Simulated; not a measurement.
Lr4+, configuration [Rn] 5f12.5 6d0.5 (fractional occupations, a model configuration).

All-electron calculation, scalar-relativistic Kohn-Sham, r2SCAN, spin-polarised, spherical densities, finite nucleus; open shells are filled with parallel spins first (spin-orbit coupling, left out, can overturn this in heavy ions); meta-GGA in the generalised Kohn-Sham scheme; Fermi nuclear charge, rms radius 5.95 fm (estimated from 0.836 A^(1/3) + 0.57 fm). Program: a radial shooting solver on a logarithmic mesh with Libxc functionals.

Energy parts (Ry):
part                        energy
total                  -74986.0695
kinetic                 93223.9086
electron-nucleus      -194134.9522
Hartree                 27085.6958
exchange-correlation    -1160.7218

Orbitals (lengths in bohr, moments of r in powers of bohr):
orbital	occ.	eigenvalue (Ry)	<r^2>
1s down	1	-11315.58	0.0001869
1s up	1	-11315.58	0.0001869
2s up	1	-2219.953	0.002747
2s down	1	-2219.951	0.002747
2p up	3	-1758.820	0.002641
2p down	3	-1758.818	0.002641
3s up	1	-583.9139	0.01766
3s down	1	-583.8859	0.01766
3p up	3	-458.7449	0.01999
3p down	3	-458.7143	0.01999
3d up	5	-368.5133	0.01687
3d down	5	-368.4890	0.01687
4s up	1	-161.4191	0.07965
4s down	1	-161.4058	0.07966
4p up	3	-120.6406	0.09632
4p down	3	-120.6332	0.09633
4d up	5	-86.07871	0.1041
4d down	5	-86.06836	0.1041
4f up	7	-51.87387	0.09725
4f down	7	-51.85040	0.09724
5s up	1	-40.59237	0.3223
5s down	1	-40.51906	0.3218
5p up	3	-27.48231	0.4184
5p down	3	-27.38477	0.4179
5d up	5	-15.42426	0.5556
5d down	5	-15.31428	0.5554
6s up	1	-8.63528	1.487
6s down	1	-8.55155	1.492
6p up	3	-5.40931	2.278
6p down	3	-5.33910	2.282
5f up	7	-4.33022	1.045
5f down	5.5	-4.22343	1.051
6d up	0.5	-2.69902	4.487
6d down	0	-2.62549	4.491

The highest occupied level is 6d up at -36.722 eV. The density falls to 0.001 e/bohr^3 at r = 3.18 bohr. The electron density at the nucleus is 1.781e+07 e/bohr^3 (large components only). Spin moment in Bohr magnetons: 2. The spin density at the nucleus is -22.44 e/bohr^3 (1s 0.07, 2s -2.29, 3s -18.94, 4s 25.78, 5s -59.29, 6s 32.23). Summed over all electrons, <r^2> = 44.20 bohr^2, which gives a Langevin (diamagnetic) susceptibility term of -35 x 10^-6 cm^3/mol.

The run behind this needed 0.28 s (wall time) on one thread (processor not recorded).
